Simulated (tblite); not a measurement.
C5H9BO2.
SMILES with atom numbers: `[CH3:1][CH2:2][C:3]1=[CH:4][CH:5]=[O+:6][BH2-:7][O:8]1` (hydrogens: H9, H10, H11 on C1; H12, H13 on C2; H14 on C4; H15 on C5; H16, H17 on B7)

Cartesian coordinates in Å at the GFN2-xTB level; atoms count from 1:
```
atom  x, y, z in Å
C1    -2.2675   -0.0916   -0.7707
C2    -1.4153   -0.8667    0.2386
C3    -0.0139   -0.3189    0.2388
C4     0.2743    0.8599    0.9406
C5     1.5712    1.3394    0.8882
O6     2.5223    0.8125    0.2469
B7     2.3050   -0.4688   -0.5806
O8     0.8462   -0.9497   -0.4368
H9    -1.8460   -0.1843   -1.7686
H10   -3.2799   -0.4869   -0.7830
H11   -2.3095    0.9627   -0.5080
H12   -1.3829   -1.9199   -0.0428
H13   -1.8474   -0.7703    1.2356
H14   -0.4826    1.3645    1.5118
H15    1.8292    2.2467    1.4398
H16    2.4822   -0.1997   -1.7259
H17    3.0076   -1.3168   -0.1337
```

Calculated harmonic vibrations of the isolated species, GFN2-xTB (tblite), most abundant isotopes, no scaling. This tight-binding method is rough: wavenumbers can miss measured ones by several per cent, in bad cases by 10 to 20. Modes of hydrogen on boron can be 10 to 20 % off. One conformer, not necessarily the lowest.

Harmonic wavenumbers (cm⁻¹): 43.5, 59.6, 123.3, 199.2, 243.6, 329.9, 375.2, 448.3, 493.3, 604.1, 671.5, 696.3, 760.2, 765.7, 834.3, 881.5, 920.5, 959.9, 970.7, 1025.2, 1037.4, 1072.8, 1081.1, 1130.2, 1211.2, 1219.7, 1241.6, 1299.2, 1325.6, 1405.0, 1436.8, 1457.5, 1464.3, 1492.6, 1498.1, 1638.8, 2470.9, 2485.2, 2943.2, 2991.3, 3005.7, 3042.5, 3044.8, 3047.5, 3147.2.

A = 4411, B = 1463, C = 1217 MHz; mass 112.070 u (most abundant isotopes); point group C1, symmetry number 1.

Q: Zero-point energy?

A: ½Σν̃ = 29298 cm⁻¹ = 83.77 kcal/mol.

Q: Give the ideal-gas entropy at 500 K and 1 bar in the rigid-rotor, harmonic-oscillator model (classical rotation).

A: Translation 42.65, rotation 29.65, vibration 40.34: S = 112.6 cal/(mol K).

Q: And Cp and H(500 K) − H(0)?

A: Cp = 50.15 cal/(mol K), of which vibrations give 42.20 (their classical limit is 45 R = 89.4); H(500 K) − H(0) = 14.40 kcal/mol without the zero-point energy, 10.43 from vibrations.

Q: Blend soft modes into free rotors: weight 1/[1 + (100 cm⁻¹/ν̃)⁴] for the oscillator and the rest for a rotor with moment μB/(μ + B), μ = h/(8π²ν), B = 10⁻⁴⁴ kg m². What vibrational entropy results?

A: 36.75 cal/(mol K) in place of 40.34, which changes −T·S at 500 K by +1.79 kcal/mol.

Q: What must be added to the electronic energy to get the Gibbs energy at 500 K and 1 bar?

A: ZPE + [H(500 K) − H(0)] − T·S = 83.77 + 14.40 − 56.32 = 41.85 kcal/mol.

Q: Which modes carry the vibrational entropy at 500 K?

A: 43.5 cm⁻¹: 6.12; 59.6 cm⁻¹: 5.49; 123.3 cm⁻¹: 4.06; 199.2 cm⁻¹: 3.12; 243.6 cm⁻¹: 2.73; 329.9 cm⁻¹: 2.16 cal/(mol K); the other 39 give 16.65 together.

Hindered rotation and anharmonicity are outside this model. Other conformers, if any are populated, would add a mixing term that is left out. The structure is chiral; the term R ln 2 for an equal mix with its mirror image is left out.

The GFN2-xTB harmonic vibrations run behind this (17 atoms in its input) took 0.39 s on one thread of Arm Neoverse V2. The host was shared with other jobs.
